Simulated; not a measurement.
Geometry optimisation, RKS PBE0/6-31G.

Input file:

```yaml
crystal:
  periodic: [false, false, false]
  atoms:
    - { symbol: B, position_ang: [-1.2102, -1.0829, -0.1119] }
    - { symbol: C, position_ang: [-0.0174, -0.0793, -0.4203] }
    - { symbol: C, position_ang: [1.2633, -0.824, -0.1672] }
    - { symbol: F, position_ang: [0.0251, 0.3041, -1.7567] }
    - { symbol: C, position_ang: [-0.0949, 1.1534, 0.42] }
    - { symbol: "N", position_ang: [-1.0004, 2.062, 0.2151] }
    - { symbol: H, position_ang: [-1.3558, -2.0415, -0.7274] }
    - { symbol: H, position_ang: [-2.0106, -0.7534, 0.7073] }
    - { symbol: H, position_ang: [1.3632, -1.1363, 0.9499] }
    - { symbol: H, position_ang: [2.1649, -0.1637, -0.3482] }
    - { symbol: H, position_ang: [1.3631, -1.719, -0.789] }
    - { symbol: H, position_ang: [0.6352, 1.3247, 1.2611] }
    - { symbol: H, position_ang: [-1.105, 2.9213, 0.7822] }
basis:
  gaussian: { orbitals: "6-31G" }
hamiltonian:
  xc: pbe0
relax:
  f_tol: 0.015
  max_steps: 40
output:
  orbitals: {}
```

Command:

```bash
$ dft run input.yaml --threads 1 --pin off --max-ram 2048MiB --backend cpu --events-out ev --progress --plain --runs-dir out
```

**Question.** Where does it end, and by what steps?

**Answer.** It converged. Limits of this set-up: no polarisation functions. After 28 steps the energy has fallen by 1.327 eV; H7 moved furthest, 1.84 Å. Joined: B1–N6.

| step | energy less start (eV) | largest force component (eV/Å) | accepted |
| --- | --- | --- | --- |
| 0 | 0.0000 | 3.205 | yes |
| 1 | -0.3050 | 1.570 | yes |
| 2 | -0.4547 | 0.560 | yes |
| 3 | -0.4846 | 0.409 | yes |
| 4 | -0.5189 | 0.204 | yes |
| 5 | -0.5546 | 0.190 | yes |
| 6 | -0.5782 | 0.160 | yes |
| 7 | -0.5838 | 0.106 | yes |
| 8 | -0.5837 | 0.560 | no |
| 9 | -0.5930 | 0.132 | yes |
| 10 | -0.5995 | 0.106 | yes |
| 11 | -0.6060 | 0.247 | yes |
| 12 | -0.6087 | 0.408 | yes |
| 13 | -0.6175 | 0.283 | yes |
| 14 | -0.6273 | 0.308 | yes |
| 15 | -0.6545 | 0.990 | yes |
| 16 | -0.6848 | 1.622 | yes |
| 17 | -0.7304 | 1.566 | yes |
| 18 | -0.8226 | 0.806 | yes |
| 19 | -0.9650 | 0.749 | yes |
| 20 | -1.1527 | 1.057 | yes |
| 21 | -1.2450 | 1.919 | yes |
| 22 | -1.2570 | 0.729 | yes |
| 23 | -1.3128 | 0.475 | yes |
| 24 | -1.3227 | 0.128 | yes |
| 25 | -1.3253 | 0.092 | yes |
| 26 | -1.3265 | 0.073 | yes |
| 27 | -1.3273 | 0.027 | yes |
| 28 | -1.3274 | 0.014 | yes |

```xyz
13
Properties=species:S:1:pos:R:3
B -1.328 -0.406 -0.060
C 0.252 -0.104 -0.514
C 1.374 -0.918 0.091
F 0.529 0.041 -1.922
C 0.047 1.273 0.082
N -1.141 1.123 0.560
H -2.134 -0.391 -0.955
H -1.523 -1.217 0.813
H 1.245 -1.014 1.173
H 2.356 -0.477 -0.118
H 1.350 -1.924 -0.338
H 0.663 2.172 0.110
H -1.668 1.808 1.093
```

Whether the end is a true minimum wasn't checked by a vibrational analysis.

Time of the run: 3.7 min on 1 thread of Arm Neoverse N1 (shared host), peak memory 0.17 GiB.
